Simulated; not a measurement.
Compare A (`C=C(Cl)[SiH2][SiH3]`) with its isomer B (`C=C[SiH]([SiH3])Cl`).

Calculated with an electronic-structure code (gas phase, PBE0-D4/def2-TZVP geometries, no zero-point term in ΔE). CCSD(T)/CBS is the MP2 limit (def2-TZVPP, def2-QZVPP) plus CCSD(T) − MP2 in def2-TZVPP, frozen cores. Functionals use def2-TZVPP. B3LYP here is the variant with VWN-RPA as its local correlation; programs differ in this. Each species was taken in one conformer, which may not be the lowest.

A:

Z-matrix (Å, degrees):
```
Si
Si 1 2.341
C 1 1.873 2 110.0
H 1 1.489 2 110.9 3 -118.8
H 1 1.487 2 110.1 3 120.1
H 2 1.486 1 110.7 3 -64.3
H 2 1.488 1 109.5 3 175.7
H 2 1.487 1 109.7 3 56.4
Cl 3 1.743 1 114.2 2 61.0
C 3 1.326 1 125.8 2 -117.5
H 10 1.085 3 122.5 1 178.5
H 10 1.084 3 119.6 1 -1.6
```

B:

```xyz
12

C    -0.731    2.253    0.216
C    -0.181    1.278   -0.504
Si    0.797   -0.087    0.277
Si   -0.155   -2.192   -0.098
Cl    2.699   -0.138   -0.540
H    -0.600    2.312    1.293
H    -1.334    3.035   -0.236
H    -0.339    1.267   -1.581
H     0.935    0.207    1.727
H     0.709   -3.256    0.477
H    -1.502   -2.263    0.533
H    -0.298   -2.416   -1.562
```

**Question.** Which isomer does CCSD(T)/CBS put lower? Give the gap. (An estimate is asked.)

**Answer.** The program gave: B, by 149.6 kJ/mol.

**Question.** Give E(B) − E(A) in kJ/mol with PBE-D4, HF/def2-TZVPP, ωB97M-V, B3LYP-D4, r2SCAN-D4, B2PLYP, PBE0-D4. (An estimate is asked.)

**Answer.** Computed: PBE-D4 -137.6, HF/def2-TZVPP -162.9, ωB97M-V -149.5, B3LYP-D4 -145.4, r2SCAN-D4 -146.0, B2PLYP -148.7, PBE0-D4 -145.2. None reverses the order clearly.

Largest T1 diagnostic: 0.012.

In def2-TZVPP, CCSD(T) changes the Hartree–Fock value by +16.3 kJ/mol (the triples alone add +3.4 kJ/mol) and MP2 changes it by +13.0 kJ/mol. From PBE to PBE0 (25 % exact exchange), in def2-TZVPP and without D4, E(B) − E(A) moves by −7.4 kJ/mol.

Wall times of runs on species here (12 atoms): PBE-D4/def2-TZVPP single point (2 runs), 1.4 to 2.2 s each; r2SCAN-D4/def2-TZVPP single point (2 runs), 2.2 to 3.5 s each; B97M-V/def2-TZVPP single point, 6.5 s; wB97M-V/def2-TZVPP single point (2 runs), 6 to 10 s each; PBE0-D4/def2-TZVP relaxation (2 runs), 22 to 27 s each; PBE0-D4/def2-TZVP vibrational analysis, 2.4 min. They ran on 4 threads of AMD EPYC 9R45 or Intel Xeon Platinum 8581C. The hosts were shared with other jobs. The program was a development build.
